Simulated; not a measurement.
The numbers below are computed, except where a source is named.
The radon ion Rn60+, 26 electrons, occupied as [Ar] 3d8 (the NIST ground configuration).

Level of theory: scalar-relativistic Kohn-Sham, BLYP, spin-polarised, spherical densities, finite nucleus; open shells are filled with parallel spins first (spin-orbit coupling, left out, can overturn this in heavy ions); Fermi nuclear charge, rms radius 5.6915 fm (a radial shooting solver on a logarithmic mesh with Libxc functionals).

Energy parts (eV):
part                       energy
total                  -552174.24
kinetic                 643672.57
electron-nucleus      -1269379.82
Hartree                  80987.20
exchange-correlation     -7454.19

Orbitals (lengths in bohr, moments of r in powers of bohr; r(max) is where P^2 peaks; r(90%) holds 90 % of the orbital's charge):
| orbital | occ. | eigenvalue (eV) | <1/r> | r(90%) | r(max) |
|---|---|---|---|---|---|
| 1s up | 1 | -102465.7 | 109.3 | 0.0277 | 0.009127 |
| 1s down | 1 | -102465.5 | 109.3 | 0.0277 | 0.009127 |
| 2s up | 1 | -21771.02 | 25.79 | 0.0982 | 0.05334 |
| 2s down | 1 | -21761.00 | 25.80 | 0.0981 | 0.05333 |
| 2p up | 3 | -19058.84 | 22.25 | 0.0943 | 0.04480 |
| 2p down | 3 | -19050.48 | 22.26 | 0.0942 | 0.04478 |
| 3s up | 1 | -7944.596 | 9.849 | 0.232 | 0.1483 |
| 3s down | 1 | -7932.627 | 9.839 | 0.232 | 0.1484 |
| 3p up | 3 | -7166.646 | 8.847 | 0.238 | 0.1486 |
| 3p down | 3 | -7154.858 | 8.838 | 0.238 | 0.1487 |
| 3d up | 5 | -6478.750 | 8.270 | 0.220 | 0.1201 |
| 3d down | 3 | -6464.132 | 8.264 | 0.220 | 0.1202 |

The highest occupied level is 3d down at -6464.1 eV. The density falls to 0.001 e/bohr^3 at r = 0.54 bohr. For comparison, the ionisation energy in NIST's Atomic Spectra Database is 6476 eV (theoretical). In exact Kohn-Sham theory the highest level is minus the ionisation energy, but local and semilocal functionals leave it too shallow, through self-interaction and a potential that decays too fast; potentials with the right tail come closer. The spin density at the nucleus is -79.7 e/bohr^3 (1s -11.9, 2s -192.4, 3s 124.5).

The calculation behind this took 0.12 s of wall time on one thread (processor not recorded).
